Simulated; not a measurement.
Lv, configuration [Rn] 5f14 6d10 7s2 7p4 (a chosen configuration; the ground configuration is not known). Method: Dirac Kohn-Sham, PBE, spin-unpolarised, spherical densities, point nucleus; open shells fill j = l - 1/2 first; computed with a radial shooting solver on a logarithmic mesh with Libxc functionals.

Spin-orbit splittings of the eigenvalues, e(l+1/2) - e(l-1/2), with zeta = 2 splitting/(2l+1) and mean radii in bohr:

shell  occ.  splitting (eV)  zeta (eV)  <r> j=l-1/2  <r> j=l+1/2
2p        6           13450       8967      0.02852      0.04282
3p        6            3278       2185      0.09170       0.1172
3d       10           525.9      210.4      0.09967       0.1064
4p        6           945.5      630.3       0.2092       0.2553
4d       10           144.3      57.73       0.2463       0.2580
4f       14           42.95      12.27       0.2369       0.2424
5p        6           277.7      185.2       0.4264       0.5148
5d       10           37.72      15.09       0.5399       0.5649
5f       14           8.510      2.431       0.6350       0.6499
6p        6               ?          ?       0.8890        1.109
6d       10           5.519      2.207        1.366        1.461
7p        4           6.207      4.138        2.365        3.469

Estimate the 6p splitting.

Answer. 63.42 eV (zeta = 42.28 eV).

Time and hardware: the run behind this needed 0.33 s of wall time on one thread (processor not recorded).
